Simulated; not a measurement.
Reactions of `NC[O][InH2]`.

Calculated with an electronic-structure code (gas phase, PBE0-D4/def2-TZVP geometries, no zero-point term in ΔE). CCSD(T)/CBS is the MP2 limit (def2-TZVPP, def2-QZVPP) plus CCSD(T) − MP2 in def2-TZVPP, frozen cores. This one scheme is used for every species, atoms too. DFT in def2-TZVPP. No spin–orbit coupling; open shells (•) take unrestricted orbitals. Spin–orbit coupling would lower the free atoms: a little for C, O; strongly for In. Elements past krypton have def2 core potentials. Bonds to Ge, In are less sure, by a few kJ/mol each and by 10 to 20 or more in all where they break to atoms, as the def2 sets lack core-valence functions. Scalar relativity is left out up to krypton. One conformer a species, not always the lowest.

```json
{"reaction": "`NC[O][InH2]` → C• + 6 H• + In• + N• + O•", "CCSD(T)/CBS(def2) (kcal/mol)": "761.0"}
{"reaction": "`NC[O][InH2]` → `[CH3][In]([NH2])[OH]`", "CCSD(T)/CBS(def2) (kcal/mol)": "-35.0"}
{"reaction": "`NC[O][InH2]` + H₂ → `C[O][InH2]` + NH₃", "CCSD(T)/CBS(def2) (kcal/mol)": "?"}
{"reaction": "`NC[O][InH2]` + CH₄ → `CC[O][InH2]` + NH₃", "CCSD(T)/CBS(def2) (kcal/mol)": "?"}
{"reaction": "`NC[O][InH2]` + CH₃SH → `CSCN` + `[OH][InH2]`", "CCSD(T)/CBS(def2) (kcal/mol)": "-7.1"}
{"reaction": "`NC[O][InH2]` + `[SH][GeH3]` → `NC[S][GeH3]` + `[OH][InH2]`", "CCSD(T)/CBS(def2) (kcal/mol)": "-4.9"}
```

Q: Fill in the missing values. (Estimate.)

A: The calculation gave: `NC[O][InH2]` + H₂ → `C[O][InH2]` + NH₃: -13.8 kcal/mol; `NC[O][InH2]` + CH₄ → `CC[O][InH2]` + NH₃: -0.3 kcal/mol.

Largest T1 diagnostic: 0.017, for `[OH][InH2]`.

Wall times of runs on species here (2 to 11 atoms): PBE0-D4/def2-TZVPP single point (12 runs), 0.05 to 4.4 s each; PBE0-D4/def2-TZVP vibrational analysis (11 runs), 0.15 s to 5.3 min each. They ran on 2 to 4 threads of various AMD EPYC, Arm Neoverse and Intel Xeon processors (where recorded). Some hosts were shared with other jobs. The program was a development build.
